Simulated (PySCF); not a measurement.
Caution: the highest occupied level lies above zero, a sign of self-interaction error and of too few diffuse functions.

# CH₄AlOSi, SMILES `O=[CH][Al-][SiH3]` (charge -1, multiplicity 3)

Computed with B3LYP-D3(BJ)/def2-TZVPD (PySCF).

```
Quantity                                          Value
-----------------------------  ------------------------
highest occupied spin orbital                   0.20 eV
total energy                               -647.7508 Ha
cost                           roughly 2.7 core-minutes
```

```xyz
8

O     -3.3253    -0.5419     0.3017
C     -2.1169    -0.3296     0.1623
Al    -0.5384    -0.4373     1.3696
Si     1.5285     0.2026     0.1221
H     -1.7748     0.0046    -0.8662
H      2.6050    -0.8483     0.0708
H      2.2820     1.3826     0.6750
H      1.3398     0.5674    -1.3257
```
Charge -1, spin multiplicity 3.
